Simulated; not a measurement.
Q: The mean radii <r> (bohr) of the occupied orbitals of an atom or ion are listed with their occupations. Method: scalar-relativistic Kohn-Sham, PBE, spin-polarised, spherical densities, finite nucleus; Fermi nuclear charge, rms radius of each element as measured or else 0.836 A^(1/3) + 0.57 fm; computed with a radial shooting solver on a logarithmic mesh with Libxc functionals.

orbital  occ.       <r>
1s          2  0.009982
2s          2   0.04190
2p          6   0.04204
3s          2    0.1086
3p          6    0.1174
3d         10    0.1080
4s          2    0.2216
4p          6    0.2424
4d         10    0.2431

Name the element and its charge. Open shells, if any, are filled with parallel spins first.

A: Z = 111, roentgenium, charge +65: Rg65+ in [Kr] 4d10. The 1s radius gives Z: for a bare nucleus <r> = (2 gamma + 1)/(2Z) with gamma = sqrt(1 - (Z/c)^2), 0.009788 bohr for Z = 111, and screening makes it slightly larger (0.009982 here). The occupations add up to 46, and the charge is Z minus that.

Cost: the run behind this took 0.2 s (wall time) on one thread (processor not recorded).
